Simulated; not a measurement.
Reactions of CH$_{5}$FGeOS, SMILES `C[O][GeH]([F])[SH]`.

Isolated molecules relaxed with PBE0-D4/def2-TZVP; ΔE leaves out vibrations. CCSD(T)/CBS adds triple-zeta CCSD(T) − MP2 to the extrapolated MP2 energy (def2 sets, frozen cores). This one scheme is used for every species, atoms too. Functionals use def2-TZVPP. No spin–orbit coupling; open shells (•) take unrestricted orbitals. Bonds to Ge, Se are less sure, by a few kJ/mol each and by 10 to 20 or more in all where they break to atoms, as the def2 sets lack core-valence functions. Scalar relativity is left out up to krypton. Each species was taken in one conformer, which may not be the lowest.

```csv
reaction,CCSD(T)/CBS(def2) (kcal/mol)
`C[O][GeH]([F])[SH]` + H• → `C[O][Ge]([F])[SH]`• + H₂,?
`C[O][GeH]([F])[SH]` + CH₄ → `[CH3][GeH]([F])[SH]` + CH₃OH,11.4
`C[O][GeH]([F])[SH]` + CH₃SH → `C[O][GeH]([F])[S]C` + H₂S,-0.6
`C[O][GeH]([F])[SH]` + `F[C](F)F`• → `C[O][Ge]([F])[SH]`• + `FC(F)F`,?
`C[O][GeH]([F])[SH]` + H₂O → `C[O][GeH]([OH])[F]` + H₂S,1.7
`C[O][GeH]([F])[SH]` + `O=C1CCCN1` → `CN1CCCC1=O` + `[OH][GeH]([F])[SH]`,-11.0
`C[O][GeH]([F])[SH]` + `OC[SeH]` → `COC[SeH]` + `[OH][GeH]([F])[SH]`,-4.4
```

(1) Fill in the missing values. (Best estimate.)

Largest T1 diagnostic: 0.015, for `C[O][Ge]([F])[SH]`•.

## Answers

(1) Computed: `C[O][GeH]([F])[SH]` + H• → `C[O][Ge]([F])[SH]`• + H₂: -20.8 kcal/mol; `C[O][GeH]([F])[SH]` + `F[C](F)F`• → `C[O][Ge]([F])[SH]`• + `FC(F)F`: -25.1 kcal/mol.

Wall times of runs on species here: PBE0-D4/def2-TZVP vibrational analysis (13 runs), 0.15 s to 3.6 min each. They ran on 2 to 4 threads of various AMD EPYC, Arm Neoverse and Intel Xeon processors (where recorded), plus one NVIDIA H100 GPU for one of the runs. Some shared hosts and GPUs; development build.
